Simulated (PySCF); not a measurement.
A species of formula C7H6OS has this rotational fingerprint, computed with PBE0/pcSseg-1 in PySCF (dipole) on a GFN2-xTB geometry, gas phase:

* Rotational constants: A = 3609, B = 1142, C = 872.0 MHz
* Dipole components: |μa| = 0.48 D, |μb| = 0.05 D, |μc| = 0.00 D
* Inertial defect: -3.12 u·Å²
* κ: -0.80

Question: Which candidate fits, each taken in the one conformer that was computed?
A. `[O:1]=[CH:2][c:3]1[cH:4][cH:5][cH:6][cH:7][c:8]1[SH:9]` with O1–C2–C3–C4 180°, C7–C8–S9–H 180°
B. `Cc1cc2occc2s1`
C. `[CH:1]#[C:2][c:3]1[cH:4][cH:5][c:6]([S:7][CH3:8])[o:9]1` with C5–C6–S7–C8 180°

Answer: B. It is Cc1cc2occc2s1, an asymmetric top, point group Cs. The candidates at the same level (rigid rotor, commonest isotopes):

| SMILES | A (MHz) | B (MHz) | C (MHz) | μa (D) | μb (D) | μc (D) | Δ (u·Å²) | point group | rotor |
| --- | --- | --- | --- | --- | --- | --- | --- | --- | --- |
| O=Cc1ccccc1S | 2221 | 1322 | 828.6 | 3.20 | 0.82 | 0.00 | 0.00 | Cs | asymmetric top |
| C#Cc1ccc(SC)o1 | 3105 | 880.1 | 688.7 | 0.27 | 0.60 | 0.00 | -3.21 | Cs | asymmetric top |
| Cc1cc2occc2s1 | 3609 | 1142 | 872.0 | 0.48 | 0.05 | 0.00 | -3.12 | Cs | asymmetric top |

`C#Cc1ccc(SC)o1` has B 23 % too low; `O=Cc1ccccc1S` has A 38 % too low. In the right answer the mirror of this Cs structure is the ab plane, so μc vanishes by symmetry. No structure here is proved a minimum.

Time and hardware: 3 timed runs behind this (PBE0/pcSseg-1 NMR shielding; inputs of 15 atoms) needed 27 to 56 s of wall time each, on one thread of Arm Neoverse N1 (where recorded). Some hosts were shared, so the times are rough.
